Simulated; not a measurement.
`C[SiH]([SiH3])C=S` and `C[SiH]([SiH3])[AsH2]` differ in one atom or group.

PBE0-D4/def2-TZVP geometries, multiplicity 1. Each molecule was computed in one conformer, which needn't be the lowest.

Scalar relativity is left out up to krypton.

```
                                          property  `C[SiH]([SiH3])C=S`
                HOMO energy (PBE0/def2-TZVPP) / eV                -6.35
             LUMO energy (ωB97M-V/def2-TZVPP) / eV                -0.59
size of the dipole moment (ωB97M-V/def2-TZVPP) / D                 1.41
             HOMO energy (ωB97M-V/def2-TZVPP) / eV                -8.54
               HOMO–LUMO gap (PBE/def2-TZVPP) / eV                 1.57
                 HOMO energy (PBE/def2-TZVPP) / eV                -5.14
```

(1) Give the same properties after the change, and the shifts. (Estimate.)

Answers

(1) Computed: 
```
                                          property  `C[SiH]([SiH3])[AsH2]`  shift
                HOMO energy (PBE0/def2-TZVPP) / eV                   -7.09  -0.74
             LUMO energy (ωB97M-V/def2-TZVPP) / eV                    1.49   2.08
size of the dipole moment (ωB97M-V/def2-TZVPP) / D                    0.92  -0.49
             HOMO energy (ωB97M-V/def2-TZVPP) / eV                   -9.07  -0.53
               HOMO–LUMO gap (PBE/def2-TZVPP) / eV                    5.13   3.56
                 HOMO energy (PBE/def2-TZVPP) / eV                   -6.09  -0.95
```

With PBE0 the HOMO falls by 0.74 eV and the LUMO rises by 2.51 eV, so the gap widens by about 3.25 eV. PBE moves the HOMO by -0.95 eV and ωB97M-V by -0.53 eV. Dipoles are sizes alone; their direction can turn.

Positive LUMOs are unbound, so they and the gaps depend on the basis.

Wall times of runs on species here (13 atoms): PBE0-D4/def2-TZVPP single point (2 runs), 3.9 to 4.2 s each; wB97M-V/def2-TZVPP single point (2 runs), 14 to 15 s each; PBE0-D4/def2-TZVP relaxation (2 runs), 38 to 46 s each. They ran on 4 threads of Arm Neoverse V2. The hosts were shared, and the program was a development build.
